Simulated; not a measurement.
Ideal-gas functions of AlBH4SSi, SMILES `[SiH3][B]1[AlH][S]1` at 298.15 K and 1 bar, from a frequency run at PBE0-D4/def2-TZVP.

Molar mass 101.98 g/mol, point group Cs (symmetry number 1), electronic degeneracy 1, moments of inertia 77.389, 275.602, 347.163 u Å². Harmonic wavenumbers (cm⁻¹, unscaled): 58, 130, 189, 317, 401, 419, 479, 543, 572, 730, 881, 931, 941, 1010, 1969, 2202, 2206, 2208.

Use S(trans) = R[1.5 ln M + 2.5 ln T − 1.1517]; rotational temperatures θ = 24.2544 K / I; S(rot) = R[ln(√π/σ · √(T³/θAθBθC)) + 1.5]; for each mode x = 1.438777 ν̃/T, S = R[x/(eˣ − 1) − ln(1 − e⁻ˣ)] and H = RT x/(eˣ − 1); 1 cm⁻¹ = 0.0119627 kJ/mol; R = 8.31446 J/(mol·K).

Q: By hand: the entropy, in J/(mol·K).

A: Translation 166.5. Rotation: θ = 0.3134, 0.088, 0.0699 K, giving 114.3. Vibration, mode by mode: 18.93, 12.33, 9.36, 5.55, 4.01, 3.75, 2.98, 2.34, 2.09, 1.14, 0.63, 0.52, 0.50, 0.38, 0.01, 0.00, 0.00, 0.00, in all 64.5. Electronic 0.0. Sum 345.3 J/(mol·K).

Q: By hand: H − E and G − E in kJ/mol, counted from the electronic energy.

A: Zero-point energy ½ × 16186 × 0.0119627 = 96.8; thermal vibration 10.4; translation, rotation and pV give 4 RT = 9.9. H − E = 117.1 kJ/mol, and G − E = 117.1 − 298.15 × 345.3/1000 = 14.1 kJ/mol.

Vibration gives 19 % of the entropy, 31.3 J/(mol·K) of it from the modes under 150 cm⁻¹: soft modes count most, and the harmonic formula is weakest for them.

Wall times of runs on this molecule (8 atoms): PBE0-D4/def2-TZVP relaxation, 60 s; PBE0-D4/def2-TZVP vibrational analysis, 2.6 min. They ran on 2 threads of Arm Neoverse V1. The hosts were shared, so the times are rough. The program was a development build.
